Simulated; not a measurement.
The numbers below are computed, except where a source is named.
All-electron atom: No34+ in [Xe] 4f14.

Code: a radial shooting solver on a logarithmic mesh with Libxc functionals. Model: scalar-relativistic Kohn-Sham, PBEsol, spin-polarised, spherical densities, finite nucleus; Fermi nuclear charge, rms radius 5.9 fm (estimated from 0.836 A^(1/3) + 0.57 fm).

Energy parts (eV):
total: -979902.12
kinetic: 1214095.14
electron-nucleus: -2461632.92
Hartree: 281744.52
exchange-correlation: -14108.87

Orbitals (lengths in bohr, moments of r in powers of bohr; <r^-3> diverges for s and p1/2):
orbital	occ.	eigenvalue (eV)	<r^4>	<r^-3>	<1/r>
1s	2	-150974.8	1.107e-07	-	149.8
2s	2	-30287.19	0.00001432	-	35.39
2p	6	-24336.56	0.00001472	74700	27.63
3s	2	-8670.921	0.0005016	-	12.90
3p	6	-7054.892	0.0006541	18950	10.76
3d	10	-5874.926	0.0005121	1893	9.849
4s	2	-3076.697	0.009393	-	5.698
4p	6	-2545.719	0.01365	5365	4.868
4d	10	-2092.808	0.01621	503.1	4.404
4f	14	-1645.527	0.01492	118.7	4.084
5s	2	-1429.452	0.1176	-	2.825
5p	6	-1235.794	0.1724	1753	2.478

The highest occupied level is 5p at -1235.8 eV. The density falls to 0.001 e/bohr^3 at r = 1.30 bohr.

Time and hardware: the calculation behind this took 0.27 s of wall time on one thread (processor not recorded).
